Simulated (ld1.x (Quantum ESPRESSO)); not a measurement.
# lanthanum: TM pseudisation with PBE, scalar-relativistic reference atom.

- Element: La
- Generator: ld1.x (Quantum ESPRESSO) 7.5
- Type: norm-conserving Troullier–Martins (Kleinman–Bylander form)
- Functional: PBE
- Relativity: scalar-relativistic
- Frozen core: [Kr] 4d10
- Valence charge: 11
- Reference configuration: 4f0 5s2 5p6 5d1 6s2 6p0
- Partial waves: 5s (bound): rc 1.60 bohr; 5p (bound): rc 2.55 bohr; 5d (bound): rc 3.15 bohr; 4f (bound, empty): rc 1.50 bohr
- Local potential: all-electron potential smoothed inside 2.90 bohr (lloc = -1)
- Core correction: Bessel-smoothed model core inside 0.75 bohr

Occupied shells without a wave of their own: 6s. They enter only through the test configuration that unscreens the potential, and ld1.x also counts them in the model core charge.

All-electron outer shells of the reference configuration (PBE, scalar-relativistic, ld1.x):

```tsv
shell	level (eV)	outermost node (bohr)	outermost maximum (bohr)
4p	-200.00	0.34	0.63
4d	-103.85	0.32	0.68
5s	-38.92	0.77	1.41
5p	-22.40	0.83	1.58
4f	-4.35	–	0.75
6s	-3.68	1.86	3.84
5d	-3.09	0.95	2.21
6p	-1.35	2.21	4.93
```

**Question.** Is a potential produced?

**Answer.** No. ld1.x (Quantum ESPRESSO) 7.5 stopped with "run_pseudo: Errors in PS-KS equation": the pseudo-atom solver did not find the valence states with the expected number of nodes, which is the usual sign of a ghost state. Before that it printed "Warning: n=2, l=0 expected 1 nodes, found 2".

Timing: the run behind this lasted 1.1 s of wall time on one thread (processor not recorded).
